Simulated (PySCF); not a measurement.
What settings do to a single point of [At2]−

The sound run of [At2]− (doublet) uses PySCF 2.14.0, UKS B3LYP, At def2-SVP with ECP60; non-relativistic Hamiltonian with scalar-relativistic core potentials where named; density fitting; no spin-orbit coupling, grid (50, 194), threshold 1e-8 Eh and 55 cycles, at the relaxed geometry:

```xyz
2

At    0.0000    0.0000    1.7561
At    0.0000    0.0000   -1.7561
```

There At1 has a Mulliken charge of -0.50 e and the dipole about the centre of mass is 0.00 D. Each run below changes one thing and starts from free metal ions and neutral atoms unless it says otherwise; with 55 cycles, smearing, a level shift and second-order steps follow where DIIS fails, and their cycles count. Energy shifts count from the sound run.

```csv
change,outcome,cycles,energy shift (eV),largest force component (eV/Å),charge on At1 (e),dipole about the centre of mass (D)
threshold 0.0001,converged,5,0.0000,0.00,-0.50,0.00
start from a density of up to 30 smeared cycles (not counted),converged,7,0.0000,0.00,-0.50,0.00
"charge changed by -3, spin kept, limit 80 cycles",refused,–,–,–,–,–
```

Problem. How does the run with this change end: grid (15, 26)?

Solution. outcome converged, cycles 7, energy shift (eV) 5.73, largest force component (eV/Å) 2.85, charge on At1 (e) -0.50, dipole about the centre of mass (D) 0.00.

Unsound on purpose, so not properties of the compound: grid (15, 26).

Started from ions, an open shell can land on another state than the sound run's, and that then enters the shifts.

Forces carry noise of the integration grid, about 0.01 to 0.03 eV/Å.

Open shells may have lower solutions than the one found.

Time and hardware: 5 of the runs behind this (PySCF; inputs of 2 atoms) took 0.8 to 5.8 s of wall time each (median 1 s), on 2 threads of Arm Neoverse V2. The hosts were shared with other jobs.
